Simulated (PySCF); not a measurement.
**Computed structure and properties of [Ce(amd)]2+**

System: [Ce(amd)]2+ (singlet in the valence; each metal's 4f electrons, 1 of them, lie in its core potential, out of spins and levels); start: template (C2v). Method: PySCF 2.14.0, RKS r2SCAN, Ce lcecp-1-SVP with ECP47, N def2-SVP, C def2-SVP, H def2-SVP; non-relativistic Hamiltonian with scalar-relativistic core potentials where named; density fitting; no spin-orbit coupling.

Input of the relaxation:

```python
mol = gto.M(atom='''
Ce     0.00000     0.00000    -0.61210
N      1.13500    -0.00000     1.73540
N     -1.13500     0.00000     1.73540
C      0.00000     0.00000     2.41540
H      0.00000     0.00000     3.51540
H      2.02000    -0.00000     2.23540
H     -2.02000     0.00000     2.23540''',
    basis={'Ce': 'lcecp-1-SVP', 'N': 'def2-SVP', 'C': 'def2-SVP', 'H': 'def2-SVP'},
    ecp={'Ce': 'lcecp-1-SVP'},
    charge=2, spin=0)
mf = dft.RKS(mol, xc='R2SCAN')
mf.grids.atom_grid = (50, 194)  # f atoms: unpruned, at least (60, 302)
mf = mf.density_fit()  # fitting sets: Ce AutoAux, N def2-universal-JKFIT, C def2-universal-JKFIT, H def2-universal-JKFIT
mf.conv_tol = 1e-08; mf.max_cycle = 55
mf.kernel(dm0)  # dm0: converged density of the start geometry
# quasi-Newton relaxation in Cartesian coordinates to a largest gradient under 0.00045 Eh/bohr, steps kept in the point group
```

Run from Python with OMP_NUM_THREADS=2; the lines above give its settings. Where DIIS fails, smearing, a level shift and second-order steps follow.
It took 23 s on 2 threads of AMD EPYC 9B45 (Zen 5), with other jobs on the host, from the converged density of the start.

Course of the relaxation:

| step | energy above end (eV) | largest force component within the symmetry (eV/Å) |
| --- | --- | --- |
| 0 | 0.9620 | 4.155 |
| 1 | 0.5101 | 3.491 |
| 2 | 0.0974 | 1.748 |
| 3 | 0.0155 | 0.663 |
| 4 | 0.0019 | 0.192 |
| 5 | 0.0002 | 0.032 |
| 6 | 0.0001 | 0.017 |
| 7 | 0.0000 | 0.008 |

Relaxed geometry (C2v):

```xyz
7

Ce    0.0000    0.0000   -0.3106
N     1.1300    0.0000    1.6678
N    -1.1300    0.0000    1.6678
C     0.0000    0.0000    2.3875
H     0.0000    0.0000    3.4922
H     2.0181    0.0000    2.1778
H    -2.0181    0.0000    2.1778
```

```tsv
contact	Å
Ce1–N2 (amd)	2.278
```

On the finer grid (75, 302):

- HOMO: -16.21 eV
- LUMO: -12.46 eV
- Dipole about the centre of mass: 0.62 D
- Set of Mulliken populations of Ce1 outside the core potential: s 2.14, p 6.05, d 0.94, f 0.05
- D3(BJ) dispersion energy (not in the energies): -0.036 eV

```json
{"atom": "Ce1", "Mulliken (e)": "1.83", "Löwdin (e)": "1.69", "spin (e)": "0.00"}
{"atom": "N2", "Mulliken (e)": "-0.42", "Löwdin (e)": "-0.15", "spin (e)": "0.00"}
{"atom": "N3", "Mulliken (e)": "-0.42", "Löwdin (e)": "-0.15", "spin (e)": "0.00"}
{"atom": "C4", "Mulliken (e)": "0.34", "Löwdin (e)": "0.23", "spin (e)": "0.00"}
{"atom": "H5", "Mulliken (e)": "0.18", "Löwdin (e)": "0.09", "spin (e)": "0.00"}
{"atom": "H6", "Mulliken (e)": "0.25", "Löwdin (e)": "0.15", "spin (e)": "0.00"}
{"atom": "H7", "Mulliken (e)": "0.25", "Löwdin (e)": "0.15", "spin (e)": "0.00"}
```

The 4f levels lie in the core potential and are missing. Their spin isn't counted.

No frequency check is given for this geometry.

Taking off one amd (charge -1, singlet; the rest: singlet) in vacuum, both parts rigid, costs 25.26 eV; the small basis without counterpoise inflates it. Most of it is the attraction of opposite charges; other ways to part are cheaper, and one spin state was tried for the rest.

Rigid scan of amd along the line from its metal:

| distance to the donors' midpoint (Å) | energy (eV) |
| --- | --- |
| 1.68 | 1.250 |
| 1.78 | 0.500 |
| 1.88 | 0.113 |
| 1.98 | 0.000 |
| 2.08 | 0.092 |
| 2.18 | 0.333 |
| 2.38 | 1.091 |

One start shape was tried, so this needn't be the lowest isomer.

An lcecp potential fixes the number of 4f electrons, so in runs with it no electron can move into or out of that shell.
